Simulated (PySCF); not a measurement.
C5H8ClFSi.
InChI=1S/C5H8ClFSi/c6-8-4-2-1-3-5(8)7/h1,3,5,8H,2,4H2/t5-,8-/m0/s1

Theory: PySCF 2.14.0, density-fitted response routines, TDDFT B3LYP/def2-SVPD, vertical, gas phase, core orbitals frozen in the response. One conformer (not necessarily the lowest) at the GFN2-xTB geometry, without solvent, vibrations or thermal averaging.

Orbital energies (eV): HOMO-3 -9.28, HOMO-2 -8.52, HOMO-1 -8.28, HOMO -7.02, LUMO -0.38, LUMO+1 -0.13, LUMO+2 0.29.

Question: Among the lowest singlets, which states do these configurations lead, and at what energies: HOMO→LUMO+2, HOMO→LUMO+1, HOMO-2→LUMO, HOMO-1→LUMO+1?

Answer: 

```csv
state,leading configuration,weight,Δε (eV),E (eV),E − Δε (eV),f,other configurations
S1,HOMO→LUMO+1,0.64,6.89,5.91,-0.98,0.0090,H→L (34%)
S3,HOMO→LUMO+2,0.93,7.32,6.44,-0.87,0.0094,–
S7,HOMO-2→LUMO,0.87,8.14,7.17,-0.97,0.0015,–
S8,HOMO-1→LUMO+1,0.64,8.14,7.22,-0.92,0.038,H-1→L (18%)
```

E − Δε runs from -0.98 to -0.87 eV.  Δε is the difference of the two orbital energies.

H and L stand for HOMO and LUMO. The other states: S2 6.25 eV, f 0.092, H→L (53%), H→L+1 (33%), H-1→L (8%); S4 6.67 eV, f 0.055, H→L+3 (86%); S5 6.99 eV, f 0.027, H-1→L (52%), H-1→L+1 (21%), H→L+4 (16%); S6 7.08 eV, f 0.025, H→L+4 (69%), H-1→L (10%).

Question: Pair triplets and singlets of the same leading configuration (75% or more in both) and give the splittings.

Answer: 

| configuration | triplet | E(T) (eV) | singlet | E(S) (eV) | E(S) − E(T) (eV) |
| --- | --- | --- | --- | --- | --- |
| HOMO→LUMO+2 | T3 | 6.28 | S3 | 6.44 | +0.16 |

The 3 triplets are Tamm–Dancoff values, the singlets full response.

Summed over the main configurations (up to three a state, each over 8%) of all 8 singlets, the electron leaves HOMO with weight 4.46, HOMO-1 with weight 1.74 and HOMO-2 with weight 0.87.

The TDDFT B3LYP/def2-SVPD run behind this (16 atoms in its input) took 57 s on one thread of Arm Neoverse V2, with a peak memory of 0.95 GiB. The host was shared with other jobs, which can slow a run.
